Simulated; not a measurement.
Reactions of `FC[CH2][GeH2][F]`.

Computed with an electronic-structure code on PBE0-D4/def2-TZVP structures; ΔE is electronic, products minus reactants. CCSD(T)/CBS is the MP2 limit (def2-TZVPP, def2-QZVPP) plus CCSD(T) − MP2 in def2-TZVPP, frozen cores. This one scheme is used for every species. Functionals use def2-TZVPP. B3LYP here is the variant with VWN-RPA as its local correlation; programs differ in this. Elements past krypton have def2 core potentials. For Ga, Ge, Sn outer-core shells are correlated without core-valence functions, which leaves a few kJ/mol of doubt a bond. Scalar relativity is left out up to krypton. Each species was taken in one conformer, which may not be the lowest.

| reaction | CCSD(T)/CBS(def2) (kJ/mol) |
| --- | --- |
| `FC[CH2][GeH2][F]` + `FBS` → `FBSCF` + `[CH3][GeH2][F]` | 12 |
| `FC[CH2][GeH2][F]` + `[SiH3][O][GeH3]` → `[F][GeH2][O][GeH3]` + `FCC[SiH3]` | ? |
| `FC[CH2][GeH2][F]` + `BO` → `B[O][GeH2][F]` + `CCF` | ? |
| `FC[CH2][GeH2][F]` + `BCS` → `BC[S][GeH2][F]` + `CCF` | -67 |
| `FC[CH2][GeH2][F]` + `[GaH2][SnH3]` → `F[CH2][GaH][SnH3]` + `[CH3][GeH2][F]` | -13 |
| `FC[CH2][GeH2][F]` + `CBO` → `[OH][GeH2][F]` + `CBCCF` | ? |
| `FC[CH2][GeH2][F]` + H₂ → `CCF` + `[F][GeH3]` | -25 |
| `FC[CH2][GeH2][F]` + GeH₄ → `[F][GeH2][GeH3]` + `CCF` | -34 |
| `FC[CH2][GeH2][F]` + `CC(C)Cl` → `C[CH](Cl)[GeH2][F]` + `CCCF` | 15 |
| `FC[CH2][GeH2][F]` + `BCS` → `[BH2][GeH2][F]` + `FCCCS` | 37 |

(1) Fill in the missing values. (Best estimate.)

Largest T1 diagnostic: 0.014, for `BO`.

Answers

(1) The program gave: `FC[CH2][GeH2][F]` + `[SiH3][O][GeH3]` → `[F][GeH2][O][GeH3]` + `FCC[SiH3]`: +47.9 kJ/mol; `FC[CH2][GeH2][F]` + `BO` → `B[O][GeH2][F]` + `CCF`: -45.2 kJ/mol; `FC[CH2][GeH2][F]` + `CBO` → `[OH][GeH2][F]` + `CBCCF`: +93.3 kJ/mol.

Wall times of runs on species here (2 to 13 atoms): PBE0-D4/def2-TZVPP single point (26 runs), 0.05 to 7 s each; PBE0-D4/def2-TZVP vibrational analysis (21 runs), 0.15 s to 5.2 min each. They ran on 2 to 4 threads of various AMD EPYC, Arm Neoverse and Intel Xeon processors (where recorded). Some hosts were shared, so the times are rough. The program was a development build.
